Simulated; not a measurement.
The gradient vanishes at this geometry of [Ti(OH)4]+.

```xyz
9

Ti    -0.0593    -0.0892     0.1827
O      1.2185    -0.3046    -1.2091
H      2.0421     0.2221    -1.3199
O      0.5646     0.5077     1.7023
H      0.7063     0.5764     2.6633
O     -0.5164     1.3633    -0.9566
H     -1.0334     1.2987    -1.7911
O     -1.1779    -1.4321     0.1892
H     -1.7446    -2.1424     0.5395
```
Charge +1, spin multiplicity 2.

Task: Minimum or saddle, according to PBE/def2-TZVP, unrestricted?

Result: Minimum. Modes (cm⁻¹): 134, 143, 160, 178, 184, 208 (the lowest ones). At this point <S²> = 0.76. The multiplicity was held at 2; other spin states were not compared, and one may lie lower.
